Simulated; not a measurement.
`[F][W](=[S])(=[S])[Cl]` + `N[SiH2]C[SiH](N)F` → `[F][W]([F])(=[S])=[S]` + `N[SiH2]C[SiH](N)Cl`  (redistribution)

Isolated molecules relaxed with PBE0-D4/def2-TZVP; ΔE leaves out vibrations. CCSD(T)/CBS adds triple-zeta CCSD(T) − MP2 to the extrapolated MP2 energy (def2 sets, frozen cores). Functionals use def2-TZVPP. B3LYP here is the variant with VWN-RPA as its local correlation; programs differ in this. def2 core potentials past Kr. For W outer-core shells are correlated without core-valence functions, which leaves a few kJ/mol of doubt a bond. One conformer a species, not always the lowest.

```
             level  ΔE (kJ/mol)  difference from CCSD(T)/CBS
           PBE0-D4         43.3                        -12.0
           ωB97X-V         38.2                        -17.1
           ωB97M-V         41.7                        -13.6
            r2SCAN         42.7                        -12.6
             B3LYP         49.7                         -5.6
    MP2/def2-TZVPP         71.6                         16.3
     HF/def2-QZVPP         55.5                          0.2
    MP2/def2-QZVPP         71.9                         16.6
SCS-MP2/def2-QZVPP         66.9                         11.6
    CCSD/CBS(def2)         54.7                         -0.6
       CCSD(T)/CBS         55.3                            0
```

Largest T1 diagnostic among the species: 0.022, so the coupled-cluster value is less sure than usual.

From PBE to PBE0 (25 % exact exchange), in def2-TZVPP and without D4, ΔE moves by +5.5 kJ/mol. The D4 term adds −3.6 kJ/mol with B3LYP and −2.0 kJ/mol with PBE0; it sums over pairs of atoms, weighted by their polarisabilities, and B3LYP, whose exchange is more repulsive, gets the larger term.

CCSD(T)/CBS has its own doubt, a few kJ/mol and more with outer-core shells, so smaller differences from it don't rank the levels.

Wall times of runs on species here (5 to 15 atoms): PBE0-D4/def2-TZVPP single point (4 runs), 2.1 to 5 s each on 2 to 4 threads, plus one NVIDIA H100 GPU for 2 of the runs; B97M-V/def2-TZVPP single point (2 runs), 7.5 to 9.5 s each on 4 threads; PBE0-D4/def2-TZVP relaxation (4 runs), 18 to 58 s each on 2 to 4 threads, plus one NVIDIA H100 GPU for 2 of the runs; PBE0-D4/def2-TZVP vibrational analysis (2 runs), 68 to 98 s each on 4 threads. They ran on AMD EPYC 7R13 or Arm Neoverse V1. The hosts and some GPUs were shared, and the program was a development build.
